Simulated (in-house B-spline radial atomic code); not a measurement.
Radial electron density of Th LXXVII (Th76+), [Ne] 3s2 3p2. Level of theory: Dirac-Kohn-Sham RPBE, spherical fractional occupations, Fermi nucleus of rms radius 5.7848 fm; calculated with an all-electron radial atomic-structure program (B-spline basis).

Columns: r (bohr), 4πr²n(r) (electrons per bohr), bar.

```
0.000309    3.757 #
0.000364    4.811 #
0.000429    6.143 ##
0.000506    7.821 ##
0.000597    9.923 ###
0.000704    12.53 ####
 0.00083    15.75 #####
0.000979    19.72 ######
 0.00115    24.42 #######
 0.00136    30.32 #########
  0.0016    37.13 ###########
 0.00189    45.33 #############
 0.00223    54.74 ################
 0.00263    65.32 ###################
  0.0031     76.9 #######################
 0.00366     89.3 ##########################
 0.00431    101.6 ##############################
 0.00508    113.4 #################################
 0.00599    123.6 ####################################
 0.00706    131.1 #######################################
 0.00833      135 ########################################
 0.00982    134.7 ########################################
  0.0116    130.2 ######################################
  0.0137    123.1 ####################################
  0.0161    115.9 ##################################
   0.019    111.5 #################################
  0.0224    112.9 #################################
  0.0264    121.3 ####################################
  0.0311    134.3 ########################################
  0.0367    146.3 ###########################################
  0.0433    149.4 ############################################
   0.051    138.1 #########################################
  0.0601    113.2 #################################
  0.0709    82.53 ########################
  0.0836     57.5 #################
  0.0986    44.71 #############
   0.116    41.36 ############
   0.137    38.45 ###########
   0.162    29.86 #########
    0.19    18.16 #####
   0.225    7.737 ##
   0.265    2.356 #
   0.312   0.4778 
   0.368  0.05892 
   0.434 0.004185 
   0.512 0.0001545
```

On this grid the curve has 2 maxima, near 0.00833, 0.0433 bohr.

The 3p1/2 radial function P(r) = rR(r), positive near the nucleus, with its small component Q(r) (sign convention: Q ≈ (P' + κP/r)/2c):

```
r (bohr)         P         Q
0.000222   0.02359   0.06765
0.000309   0.03286   0.08702
0.000429   0.04469    0.1111
0.000597   0.06045    0.1413
 0.00083   0.08175    0.1787
 0.00115    0.1109    0.2237
  0.0016    0.1525    0.2784
 0.00223    0.2128    0.3425
  0.0031    0.2995    0.4132
 0.00431    0.4255    0.4862
 0.00599    0.6055    0.5519
 0.00833    0.8543    0.5944
  0.0116     1.175    0.5905
  0.0161     1.527    0.5148
  0.0224     1.805    0.3488
  0.0311     1.783    0.1067
  0.0433     1.163   -0.1512
  0.0601   -0.1922   -0.3111
  0.0836    -1.915   -0.2895
   0.116    -2.964   -0.1268
   0.162    -2.521   0.01993
   0.225    -1.185   0.04451
   0.312   -0.2705   0.01543
   0.434  -0.02268  0.001599
```

Time and hardware: the calculation behind this took 0.5 s on one thread (processor not recorded).
